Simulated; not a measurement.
All-electron atom: Am82+ in [Ne] 3s2 3p1.

Method: scalar-relativistic Kohn-Sham, LB94 model potential, spin-polarised, spherical densities, finite nucleus; open shells are filled with parallel spins first (spin-orbit coupling, left out, can overturn this in heavy ions); Fermi nuclear charge, rms radius 5.9048 fm; computed with a radial shooting solver on a logarithmic mesh with Libxc functionals.

Energy parts (hartree):
kinetic: 26394.0111
electron-nucleus: -48495.3605
Hartree: 1414.4444
(The LB94 potential has no energy functional, so no total or exchange-correlation energy is given.)

Orbitals (lengths in bohr, moments of r in powers of bohr; <r^-3> diverges for s and p1/2):
orbital,occ.,eigenvalue (hartree),<r^-3>
1s up,1,-4925.303,-
1s down,1,-4925.295,-
2s up,1,-1165.884,-
2s down,1,-1165.824,-
2p up,3,-1010.942,56230
2p down,3,-1010.825,56200
3s up,1,-473.9833,-
3s down,1,-473.6628,-
3p up,1,-429.4972,16570
3p down,0,-429.1729,16630

The highest occupied level is 3p up at -11687.2 eV. The electron density at the nucleus is 8.745e+06 e/bohr^3 (large components only). The density falls to 0.001 e/bohr^3 at r = 0.41 bohr. The spin density at the nucleus is -248.6 e/bohr^3 (1s -174.9, 2s 390.6, 3s -464.3). For comparison, the ionisation energy in NIST's Atomic Spectra Database is 12600 eV (theoretical). In exact Kohn-Sham theory the highest level is minus the ionisation energy; the functional's error, spin-orbit coupling or QED terms that a run lacks, the filling of open shells and the uncertainty of a tabulated value can all part the two. Spin moment in Bohr magnetons: 1. Summed over all electrons, <r^2> = 0.08618 bohr^2, which gives a Langevin (diamagnetic) susceptibility term of -0.0683 x 10^-6 cm^3/mol.

The run behind this needed 0.14 s of wall time on one thread (processor not recorded).
